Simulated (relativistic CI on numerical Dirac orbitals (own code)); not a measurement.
**Slater and spin-orbit integrals, Mc98+**

Calculated at this level of theory: Dirac-Coulomb-Breit CI, orbitals from a KLI potential per configuration, QED by a radiative potential, unscaled Slater integrals (own radial code, finite nucleus).

Slater integrals F^k, G^k are unscaled and averaged over j, outside the closed core [Ne]; ζ comes from projecting the Hamiltonian with its Breit term on Σ l·s of the shell.

- 3s²3p⁵: ζ(3p) = 1.8531e+07 cm⁻¹; <r>(3p) = 0.103, <r^2>(3p) = 0.01254 (bohr units).
- 3s²3p⁴3d: F^2(3p,3p) = 898520, ζ(3p) = 1.8535e+07, F^2(3p,3d) = 928440, G^1(3p,3d) = 985080, G^3(3p,3d) = 653420, ζ(3d) = 1.9325e+06 cm⁻¹; <r>(3p) = 0.103, <r^2>(3p) = 0.01254, <r>(3d) = 0.09611, <r^2>(3d) = 0.01069 (bohr units).
- 3s3p⁵3d: G^1(3s,3p) = 1.18e+06, ζ(3p) = 1.8541e+07, G^2(3s,3d) = 857870, F^2(3p,3d) = 928390, G^1(3p,3d) = 984990, G^3(3p,3d) = 653350, ζ(3d) = 1.9396e+06 cm⁻¹; <r>(3s) = 0.09709, <r^2>(3s) = 0.01095, <r>(3p) = 0.103, <r^2>(3p) = 0.01254, <r>(3d) = 0.09611, <r^2>(3d) = 0.01069 (bohr units).

Averages of the first 10 configurations, taken without configuration mixing, which lowers the lowest level and can move excited configurations by several eV; other configurations of the list can lie among them:

```
Configuration  Parity  States  Average energy above the lowest level (eV)
       3s²3p⁵     odd       6                                      1150.3
     3s²3p⁴3d    even     150                                      3101.2
        3s3p⁶    even       2                                      3865.2
      3s3p⁵3d     odd     120                                      5798.1
     3s3p⁴3d²    even    1350                                      7746.4
        3p⁶3d    even      10                                      8537.6
     3s²3p⁴4s    even      30                                      8335.5
   3s²3p³3d4p    even    1200                                     11350.5
     3s²3p⁴4p     odd      90                                      9398.4
    3s3p⁴3d4s    even     600                                     12976.6
```

Time and hardware: the run behind this took 1.5 s of wall time on one thread of Arm Neoverse V1. The host was shared with other jobs.
